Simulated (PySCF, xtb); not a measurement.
Ge(H)2(Cl)(Et) (C2H7ClGe), SMILES C[CH2][GeH2][Cl].

xtb with GFN2-xTB at its own geometry gives an orbital gap of 7.43 eV and a dipole moment of 2.09 D.

Geometry: PBE0-D3(BJ)/def2-SVP. One conformer was computed; it need not be the lowest.

Q: What does PBE/def2-TZVP (PySCF) give? (Estimate from the structure and the level; the computed values follow.)

A: gap 6.13 eV (levels -6.98 and -0.84 eV), dipole 2.42 D.
